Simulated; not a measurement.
All-electron atom: neutral curium in [Rn] 5f7 6d1 7s2.

Method: scalar-relativistic Kohn-Sham, LDA (Slater exchange, VWN5 correlation), spin-polarised, spherical densities, finite nucleus; open shells are filled with parallel spins first (spin-orbit coupling, left out, can overturn this in heavy ions); Fermi nuclear charge, rms radius 5.8153 fm; hard spherical wall at 20 bohr; computed with a radial shooting solver on a logarithmic mesh with Libxc functionals.

Energy parts (eV):
total: -848569.85
kinetic: 1015041.91
electron-nucleus: -2163948.67
Hartree: 313805.88
exchange-correlation: -13468.96

Orbitals (lengths in bohr, moments of r in powers of bohr):
[
 {"orbital": "1s up", "occ.": "1", "eigenvalue (eV)": "-128608.3", "<r^4>": "1.561e-07"},
 {"orbital": "1s down", "occ.": "1", "eigenvalue (eV)": "-128608.3", "<r^4>": "1.561e-07"},
 {"orbital": "2s up", "occ.": "1", "eigenvalue (eV)": "-24452.65", "<r^4>": "0.00002091"},
 {"orbital": "2s down", "occ.": "1", "eigenvalue (eV)": "-24452.59", "<r^4>": "0.00002091"},
 {"orbital": "2p up", "occ.": "3", "eigenvalue (eV)": "-20020.96", "<r^4>": "0.00001986"},
 {"orbital": "2p down", "occ.": "3", "eigenvalue (eV)": "-20020.90", "<r^4>": "0.00001986"},
 {"orbital": "3s up", "occ.": "1", "eigenvalue (eV)": "-6261.296", "<r^4>": "0.0007358"},
 {"orbital": "3s down", "occ.": "1", "eigenvalue (eV)": "-6260.488", "<r^4>": "0.0007357"},
 {"orbital": "3p up", "occ.": "3", "eigenvalue (eV)": "-5043.154", "<r^4>": "0.0009055"},
 {"orbital": "3p down", "occ.": "3", "eigenvalue (eV)": "-5042.314", "<r^4>": "0.0009054"},
 {"orbital": "3d up", "occ.": "5", "eigenvalue (eV)": "-4050.055", "<r^4>": "0.0007028"},
 {"orbital": "3d down", "occ.": "5", "eigenvalue (eV)": "-4049.370", "<r^4>": "0.0007027"},
 {"orbital": "4s up", "occ.": "1", "eigenvalue (eV)": "-1636.477", "<r^4>": "0.01455"},
 {"orbital": "4s down", "occ.": "1", "eigenvalue (eV)": "-1635.871", "<r^4>": "0.01455"},
 {"orbital": "4p up", "occ.": "3", "eigenvalue (eV)": "-1238.975", "<r^4>": "0.02063"},
 {"orbital": "4p down", "occ.": "3", "eigenvalue (eV)": "-1238.412", "<r^4>": "0.02061"},
 {"orbital": "4d up", "occ.": "5", "eigenvalue (eV)": "-861.6987", "<r^4>": "0.02557"},
 {"orbital": "4d down", "occ.": "5", "eigenvalue (eV)": "-861.0783", "<r^4>": "0.02552"},
 {"orbital": "4f up", "occ.": "7", "eigenvalue (eV)": "-470.4273", "<r^4>": "0.02746"},
 {"orbital": "4f down", "occ.": "7", "eigenvalue (eV)": "-469.5662", "<r^4>": "0.02734"},
 {"orbital": "5s up", "occ.": "1", "eigenvalue (eV)": "-374.1776", "<r^4>": "0.2476"},
 {"orbital": "5s down", "occ.": "1", "eigenvalue (eV)": "-371.5078", "<r^4>": "0.2454"},
 {"orbital": "5p up", "occ.": "3", "eigenvalue (eV)": "-248.3725", "<r^4>": "0.4135"},
 {"orbital": "5p down", "occ.": "3", "eigenvalue (eV)": "-245.0476", "<r^4>": "0.4093"},
 {"orbital": "5d up", "occ.": "5", "eigenvalue (eV)": "-122.2467", "<r^4>": "0.8156"},
 {"orbital": "5d down", "occ.": "5", "eigenvalue (eV)": "-118.3616", "<r^4>": "0.8103"},
 {"orbital": "5f up", "occ.": "7", "eigenvalue (eV)": "-8.2258", "<r^4>": "7.458"},
 {"orbital": "5f down", "occ.": "0", "eigenvalue (eV)": "-4.3853", "<r^4>": "10.92"},
 {"orbital": "6s up", "occ.": "1", "eigenvalue (eV)": "-57.3752", "<r^4>": "5.785"},
 {"orbital": "6s down", "occ.": "1", "eigenvalue (eV)": "-53.6413", "<r^4>": "6.039"},
 {"orbital": "6p up", "occ.": "3", "eigenvalue (eV)": "-27.1073", "<r^4>": "15.02"},
 {"orbital": "6p down", "occ.": "3", "eigenvalue (eV)": "-24.2048", "<r^4>": "16.53"},
 {"orbital": "6d up", "occ.": "1", "eigenvalue (eV)": "-2.6119", "<r^4>": "252.4"},
 {"orbital": "6d down", "occ.": "0", "eigenvalue (eV)": "-1.4319", "<r^4>": "524.5"},
 {"orbital": "6f up", "occ.": "0", "eigenvalue (eV)": "1.3573", "<r^4>": "33530"},
 {"orbital": "6f down", "occ.": "0", "eigenvalue (eV)": "1.3624", "<r^4>": "33840"},
 {"orbital": "7s up", "occ.": "1", "eigenvalue (eV)": "-4.9556", "<r^4>": "387.5"},
 {"orbital": "7s down", "occ.": "1", "eigenvalue (eV)": "-4.2081", "<r^4>": "490.1"},
 {"orbital": "7p up", "occ.": "0", "eigenvalue (eV)": "-1.2801", "<r^4>": "2241"},
 {"orbital": "7p down", "occ.": "0", "eigenvalue (eV)": "-1.0020", "<r^4>": "2993"},
 {"orbital": "7d up", "occ.": "0", "eigenvalue (eV)": "0.7225", "<r^4>": "24600"},
 {"orbital": "7d down", "occ.": "0", "eigenvalue (eV)": "0.7951", "<r^4>": "27100"}
]

The highest occupied level is 6d up at -2.612 eV. The configuration is held as typed, so some empty levels lie below it. Summed over all electrons, <r^2> = 96.39 bohr^2, which gives a Langevin (diamagnetic) susceptibility term of -76.3 x 10^-6 cm^3/mol.

Run time: the calculation behind this took 0.39 s of wall time on one thread (processor not recorded).
